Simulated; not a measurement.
U75+, configuration [Ne] 3s2 3p5. Calculated with a radial shooting solver on a logarithmic mesh with Libxc functionals: Dirac Kohn-Sham, PBE, spin-unpolarised, spherical densities, point nucleus; open shells are shared between the two j in proportion to 2j + 1.

Radial electron density D(r) = 4 pi r^2 rho(r):

| r (bohr) | D(r) (e/bohr) |
|---|---|
| 0.0008425 | 18.52 |
| 0.0009349 | 21.24 |
| 0.001046 | 24.56 |
| 0.00116 | 28.04 |
| 0.001287 | 31.95 |
| 0.00144 | 36.65 |
| 0.001598 | 41.52 |
| 0.001787 | 47.32 |
| 0.001983 | 53.22 |
| 0.002218 | 60.14 |
| 0.002461 | 67.06 |
| 0.002731 | 74.41 |
| 0.003055 | 82.72 |
| 0.003389 | 90.71 |
| 0.003791 | 99.42 |
| 0.004207 | 107.4 |
| 0.004705 | 115.8 |
| 0.005221 | 122.9 |
| 0.005793 | 129.2 |
| 0.006479 | 134.9 |
| 0.00719 | 138.7 |
| 0.008042 | 141.1 |
| 0.008923 | 141.5 |
| 0.009981 | 140.2 |
| 0.01107 | 137.5 |
| 0.01229 | 133.7 |
| 0.01374 | 129.0 |
| 0.01525 | 125.0 |
| 0.01706 | 122.0 |
| 0.01893 | 121.2 |
| 0.02117 | 123.2 |
| 0.02349 | 127.9 |
| 0.02607 | 135.1 |
| 0.02916 | 144.5 |
| 0.03235 | 152.9 |
| 0.03618 | 159.3 |
| 0.04015 | 160.7 |
| 0.04491 | 155.6 |
| 0.04983 | 144.1 |
| 0.05529 | 127.4 |
| 0.06185 | 106.1 |
| 0.06862 | 86.99 |
| 0.07676 | 70.92 |
| 0.08517 | 62.46 |
| 0.09526 | 60.38 |
| 0.1057 | 62.75 |
| 0.1173 | 65.65 |
| 0.1312 | 65.43 |
| 0.1456 | 60.02 |
| 0.1628 | 48.95 |
| 0.1807 | 36.07 |
| 0.2021 | 22.67 |
| 0.2242 | 12.85 |
| 0.2488 | 6.323 |
| 0.2783 | 2.477 |
| 0.3088 | 0.8699 |
| 0.3454 | 0.2288 |
| 0.3832 | 0.05348 |
| 0.4286 | 0.008675 |
| 0.4756 | 0.001236 |

D(r) has 3 maxima, at r = 0.00871, 0.0392, 0.124 bohr, and minima at 0.0186, 0.0938 bohr, inside which lie 2.11, 10.57 electrons.

Cost: the run behind this needed 0.05 s on one thread (processor not recorded).
